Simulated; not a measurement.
PBE exchange is replaced step by step with exact exchange (0 % is PBE, 25 % PBE0; no dispersion term), basis def2-SVP. System: the cluster Cu2Sn2⁺ (the lowest doublet isomer of a short search). Charge 1, multiplicity 2. Geometry: PBE-D4/def2-SVP, each spin state at its own.

The relaxed quartet has other bonds than the doublet, so its gap is one between isomers.

Geometry of the doublet:

```xyz
4

Cu   -0.267   -1.452   -0.461
Cu   -0.779    0.977   -0.912
Sn   -0.606    0.164    1.572
Sn    1.652    0.311   -0.200
```

In the def2 sets Sn takes a core potential; there is no spin–orbit coupling. The structure comes from a short search, and lower isomers may exist.

HOMO and LUMO are taken over both spins.

```tsv
exact exchange (%)	HOMO (eV)	LUMO (eV)	gap (eV)	⟨S²⟩	quartet − doublet (kJ/mol)
10	-9.80	-8.45	1.34	0.754	130.4
15	-9.98	-8.30	1.67	0.755	130.5
40	-10.73	-7.56	3.17	0.760	128.8
```

Run times: 6 timed runs behind this (inputs of 4 atoms) needed 4.9 to 12 s of wall time each (median 5.5 s), on 4 threads of Arm Neoverse V1. The hosts were shared, and the program was a development build.
